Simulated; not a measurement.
Program: an electronic-structure code. Geometries: PBE0-D4/def2-TZVP. ΔE: electronic, gas phase. CCSD(T)/CBS is the MP2 limit (def2-TZVPP, def2-QZVPP) plus CCSD(T) − MP2 in def2-TZVPP, frozen cores. DFT in def2-TZVPP. One conformer a species, not always the lowest.

Reaction (formal exchange of groups at a B–S bond): `BSB(O)Cl` + `CB(N)[SiH3]` → `BCB(N)[SiH3]` + `OB(S)Cl`

```csv
level,ΔE (kcal/mol)
LDA (SPW92),13.8
revPBE-D4,14.0
PBE-QIDH,14.3
r2SCANh,14.2
```

Problem. What does CCSD(T)/CBS give? (An estimate is asked.)

Solution. Computed: +14.2 kcal/mol. The listed levels differ from it by -0.4, -0.2, 0.1, 0.0 kcal/mol.

Largest T1 diagnostic among the species: 0.014.

Leaving LDA and LC-ωPBE aside and taking each functional with its dispersion term where it has one, the values, not all of them listed here, spread over 1.2 kcal/mol, from ωB97M-V to B2PLYP.

CCSD(T)/CBS has its own doubt, a few kJ/mol and more with outer-core shells, so smaller differences from it don't rank the levels.

Wall-clock times of runs on species here: PBE0-D4/def2-TZVP vibrational analysis (4 runs), 72 s to 3.9 min each. They ran on 2 to 4 threads of various Arm Neoverse and Intel Xeon processors (where recorded). Some shared hosts; development build.
